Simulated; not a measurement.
The erbium ion Er7+, 61 electrons, occupied as [Kr] 4d10 4f9 5s2 5p4 (not the ground configuration). Calculated with a radial shooting solver on a logarithmic mesh with Libxc functionals: non-relativistic Kohn-Sham, PBE, spin-polarised, spherical densities, point nucleus; open shells are filled with parallel spins first (spin-orbit coupling, left out, can overturn this in heavy ions); relativity is left out, which matters for an element this heavy.

Unscreened Slater integrals over Kohn-Sham orbitals (eV). They are taken over the spin-up orbitals.

F0(5p,5p): 18.690
F2(5p,5p): 10.226
F0(5p,4f): 22.668
F2(5p,4f): 7.4511
G2(5p,4f): 3.0722
G4(5p,4f): 2.5702
F0(5p,5s): 19.325
G1(5p,5s): 13.452
F0(4f,4f): 37.706
F2(4f,4f): 18.447
F4(4f,4f): 11.683
F6(4f,4f): 8.4360
F0(4f,5s): 23.995
G3(4f,5s): 3.3159
F0(5s,5s): 20.052

Derived for the open shells (J is the average intra-shell exchange parameter used in DFT+U). 4f: F4/F2 = 0.633, F6/F2 = 0.457, J = (286 F2 + 195 F4 + 250 F6)/6435 = 1.502 eV. 5p: J = F2/5 = 2.045 eV.

The run behind this needed 0.28 s of wall time on one thread (processor not recorded).
